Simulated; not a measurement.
The numbers below are computed, except where a source is named.
All-electron atom: Cm54+ in [Ar] 3d10 4p6 4d6 5p2 (not the ground configuration).

Code: a radial shooting solver on a logarithmic mesh with Libxc functionals. Model: scalar-relativistic Kohn-Sham, exchange-only B88, spin-polarised, spherical densities, point nucleus; open shells are filled with parallel spins first (spin-orbit coupling, left out, can overturn this in heavy ions).

Energy parts (eV):
part                   energy
total              -786769.66
kinetic             956298.10
electron-nucleus  -1884677.92
Hartree             152135.64
exchange            -10525.48

Orbitals (lengths in bohr, moments of r in powers of bohr; <r^-3> diverges for s and p1/2; r(max) is where P^2 peaks):
\begin{tabular}{lrrrrr}
orbital & occ. & eigenvalue (eV) & r(max) & <r> & <r^-3> \\ \hline
1s up & 1 & -131945.5 & 0.007485 & 0.01277 & - \\
1s down & 1 & -131944.1 & 0.007485 & 0.01277 & - \\
2s up & 1 & -27459.33 & 0.04510 & 0.05360 & - \\
2s down & 1 & -27452.24 & 0.04510 & 0.05360 & - \\
2p up & 3 & -22964.12 & 0.03908 & 0.05061 & 57180 \\
2p down & 3 & -22957.48 & 0.03907 & 0.05061 & 57200 \\
3s up & 1 & -9129.790 & 0.1275 & 0.1372 & - \\
3s down & 1 & -9125.337 & 0.1275 & 0.1372 & - \\
3p up & 3 & -7886.125 & 0.1312 & 0.1419 & 14510 \\
3p down & 3 & -7881.153 & 0.1312 & 0.1419 & 14510 \\
3d up & 5 & -6911.922 & 0.1072 & 0.1289 & 1549 \\
3d down & 5 & -6905.242 & 0.1073 & 0.1289 & 1549 \\
4s up & 0 & -4176.012 & 0.2721 & 0.2768 & - \\
4s down & 0 & -4157.335 & 0.2720 & 0.2768 & - \\
4p up & 3 & -3724.101 & 0.2881 & 0.2923 & 4884 \\
4p down & 3 & -3705.580 & 0.2881 & 0.2923 & 4877 \\
4d up & 5 & -3337.846 & 0.2832 & 0.2906 & 514.7 \\
4d down & 1 & -3319.158 & 0.2832 & 0.2906 & 515.0 \\
4f up & 0 & -3003.592 & 0.2318 & 0.2661 & 129.7 \\
4f down & 0 & -2987.929 & 0.2309 & 0.2655 & 130.6 \\
5p up & 2 & -2161.552 & 0.5201 & 0.5036 & 2122 \\
5p down & 0 & -2143.299 & 0.5202 & 0.5042 & 2121 \\
\end{tabular}

The highest occupied level is 5p up at -2161.6 eV. The configuration is held as typed, so some empty levels lie below it. Spin moment in Bohr magnetons: 6. Summed over all electrons, <r^2> = 2.132 bohr^2, which gives a Langevin (diamagnetic) susceptibility term of -1.69 x 10^-6 cm^3/mol. The density falls to 0.001 e/bohr^3 at r = 1.08 bohr.

Run on one thread of a shared host, so times are rough (Arm Neoverse N1): 0.27 s of CPU time, 0.27 s wall, 13 iterations on 2476 mesh points.
